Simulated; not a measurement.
Reactions of `BC[SiH](C)Cl`.

Program: an electronic-structure code. Geometries: PBE0-D4/def2-TZVP. ΔE: electronic, gas phase. CBS: MP2 limit from def2 TZ/QZ plus the TZ coupled-cluster correction, frozen cores. This one scheme is used for every species. DFT in def2-TZVPP. Elements past krypton have def2 core potentials. For Ge, Sb outer-core shells are correlated without core-valence functions, which leaves a few kJ/mol of doubt a bond. Scalar relativity is left out up to krypton. One conformer a species, not always the lowest.

```json
{"reaction": "`BC[SiH](C)Cl` + `CB(C)N` → `C[SiH](N)Cl` + `BCB(C)C`", "ωB97M-V (eV)": "0.71", "CCSD(T)/CBS(def2) (eV)": "0.71"}
{"reaction": "`BC[SiH](C)Cl` + `C=[N][SbH2]` → `C[SiH](Cl)[SbH2]` + `BCN=C`", "ωB97M-V (eV)": "0.28", "CCSD(T)/CBS(def2) (eV)": "0.27"}
{"reaction": "`BC[SiH](C)Cl` + `N[Si](O)(F)Cl` → `B[Si](O)(F)Cl` + `C[SiH](Cl)CN`", "ωB97M-V (eV)": "2.19", "CCSD(T)/CBS(def2) (eV)": "2.17"}
{"reaction": "`BC[SiH](C)Cl` → `CBC([SiH3])Cl`", "ωB97M-V (eV)": "1.82", "CCSD(T)/CBS(def2) (eV)": "1.82"}
{"reaction": "`BC[SiH](C)Cl` + `BN` → `BN[SiH](C)Cl` + `BC`", "ωB97M-V (eV)": "-0.33", "CCSD(T)/CBS(def2) (eV)": "-0.34"}
{"reaction": "`BC[SiH](C)Cl` + `N[BH][GeH3]` → `C[SiH](Cl)[GeH3]` + `BCBN`", "ωB97M-V (eV)": "-0.11", "CCSD(T)/CBS(def2) (eV)": "-0.10"}
{"reaction": "`BC[SiH](C)Cl` + H–F → `C[SiH](Cl)CF` + BH₃", "ωB97M-V (eV)": "1.41", "CCSD(T)/CBS(def2) (eV)": "1.51"}
{"reaction": "`BC[SiH](C)Cl` + `C=N` → `C=N[SiH](C)Cl` + `BC`", "ωB97M-V (eV)": "-0.36", "CCSD(T)/CBS(def2) (eV)": "-0.34"}
{"reaction": "`BC[SiH](C)Cl` + `[OH][Al]([Cl])[Cl]` → `BC[SiH2]Cl` + `C[O][Al]([Cl])[Cl]`", "ωB97M-V (eV)": "1.16", "CCSD(T)/CBS(def2) (eV)": "1.17"}
{"reaction": "`BC[SiH](C)Cl` + `O[SiH2]N[SiH](O)F` → `BC[SiH](F)Cl` + `C[SiH](O)N[SiH2]O`", "ωB97M-V (eV)": "0.16", "CCSD(T)/CBS(def2) (eV)": "0.18"}
```

Largest T1 diagnostic: 0.015, for `C=[N][SbH2]`.

Wall times of runs on species here (2 to 15 atoms): PBE0-D4/def2-TZVPP single point (28 runs), 0.15 to 14 s each on 2 to 4 threads, plus one NVIDIA H100 GPU for 2 of the runs; PBE0-D4/def2-TZVP vibrational analysis (19 runs), 1.2 s to 3.2 min each on 2 to 4 threads, plus one NVIDIA H100 GPU for one of the runs. They ran on various AMD EPYC, Arm Neoverse and Intel Xeon processors (where recorded). Some hosts and some GPUs were shared, and the program was a development build.
